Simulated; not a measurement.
The nuclear charge of the polonium ion Po+ is varied continuously with 83 electrons held in [Hg] 6p3. Calculated with a radial shooting solver on a logarithmic mesh with Libxc functionals: non-relativistic Kohn-Sham, TPSS, spin-polarised, spherical densities, point nucleus; open shells are filled with parallel spins first (spin-orbit coupling, left out, can overturn this in heavy ions); meta-GGA in the generalised Kohn-Sham scheme; relativity is left out, which matters for an element this heavy. By the Hellmann-Feynman theorem dE/dZ = E(electron-nucleus)/Z, the electronic potential at the nucleus.

Z     E (hartree)  E(electron-nucleus)/Z (hartree)  HOMO  e(HOMO) (eV)  <r> HOMO (bohr)
83.5  -20388.1412                         -580.620    6p        -9.427            2.833
84    -20679.5861                         -585.158    6p       -13.864            2.662
84.5  -20973.2976                         -589.687    6p       -18.687            2.522
85    -21269.2717                         -594.209    6p       -23.862            2.404

The central difference of E at Z = 84 is -585.156 hartree, to compare with the third column; the second derivative is -9.07 hartree.

Time and hardware: 4 timed runs behind this took 0.2 to 0.23 s of wall time each, on one thread (processor not recorded).
